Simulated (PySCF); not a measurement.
# Correlation energy of Ac⁷⁷⁺ (actinium, charge +77)

[Ne] 3s2, closed-shell 1S. Calculation: PySCF 2.14, in an even-tempered Gaussian basis (16 s from 27 bohr⁻², ratio 2.5; 12 p from 36 bohr⁻², ratio 2.5; 4 d from 130 bohr⁻², ratio 2.7; 4 f from 190 bohr⁻², ratio 2.7); the spin-free X2C one-electron Hamiltonian (Gaussian nucleus). Frozen: 1s2; 10 electrons correlated; the 16 highest virtual orbitals of each spin left out.

MP2 pair energies summed by pair of shells (mhartree):

| pair | energy | share (%) |
| --- | --- | --- |
| 2p-2p | -240.15 | 48.5 |
| 3s-3s | -84.35 | 17.1 |
| 2p-3s | -74.34 | 15.0 |
| 2s-2p | -72.26 | 14.6 |
| 2s-2s | -13.10 | 2.6 |
| 2s-3s | -10.45 | 2.1 |

Total MP2 correlation energy: -494.66 mhartree.

MP2 falls well short for the outer s pair, which is nearly degenerate with np².

At this charge the one-electron X2C treatment keeps the bare 1/r₁₂, with no two-electron picture change or Breit term. The effect here is smaller than on the frozen 1s shell; and a scalar Hamiltonian misses the large spin-orbit splitting of the p shells, which matters for ns² → np² pairs.
